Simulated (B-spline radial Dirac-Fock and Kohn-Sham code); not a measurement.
Dipole and non-dipole photoemission parameters of Db⁴⁺ 4f7/2

System: the Db⁴⁺ ion in the configuration [Rn] 5f14 6d1 (predicted ground configuration); threshold 778.1 eV (orbital energy of the model). These are calculated numbers from a radial atomic solver; the model is Dirac-Hartree-Slater photoionisation with a Latter tail; cross sections with all multipoles, angular parameters from the dipole term and its interference with E2.

Input file task.json (cfg lists n, l and occupation; rrms is the nuclear radius in fm):

```json
{"items": [{
  "Z": 105,
  "q": 4,
  "cfg": [[1, 0, 2], [2, 0, 2], [2, 1, 6], [3, 0, 2], [3, 1, 6], [3, 2, 10], [4, 0, 2], [4, 1, 6], [4, 2, 10], [4, 3, 14], [5, 0, 2], [5, 1, 6], [5, 2, 10], [5, 3, 14], [6, 0, 2], [6, 1, 6], [6, 2, 1]],
  "A": 268,
  "rrms": 5.9599,
  "do": "xps",
  "hv": [80, 120.0, 128.0, 150, 156.0, 171.0, 184.0, 300, 339.0, 484.0, 600, 647.0, 762.0, 782.0, 797.0, 879.0, 1000.0, 1030.0, 1340.0, 1486.9, 2880.0, 2960.0, 2984.4, 3750.0, 3880.0, 4000, 5140.0, 5340.0, 5414.7, 8890.0]
}]}
```

Launch: `python xray2_run.py task.json out`

For linearly polarised light dσ/dΩ = σ/(4π) [1 + β P₂(cos θ) + (δ + γ cos²θ) sin θ cos φ], with θ from the polarisation vector and φ the angle between the beam and the projection of the electron momentum on the plane normal to the polarisation.

```tsv
hν (eV)	σ (kb)	β	γ	δ
797	256	1.150	0.115	-0.007
879	2030	0.706	-0.001	-0.002
1000	1780	0.379	-0.035	-0.007
1030	1680	0.377	-0.041	-0.008
1340	962	0.593	-0.090	0.003
1486.9	754	0.692	-0.093	0.013
2880	120	1.039	0.181	0.088
2960	110	1.045	0.203	0.092
2984.4	107	1.046	0.209	0.093
3750	51.8	1.069	0.411	0.122
3880	46.3	1.070	0.445	0.127
4000	?	?	?	?
5140	17.9	1.050	0.740	0.171
5340	15.7	1.044	0.783	0.178
5414.7	14.9	1.042	0.799	0.180
8890	2.43	0.932	1.383	0.294
```

Q: Give the values at 4000 eV.

A: σ = 41.9 kb, β = 1.070, γ = 0.475, δ = 0.131.
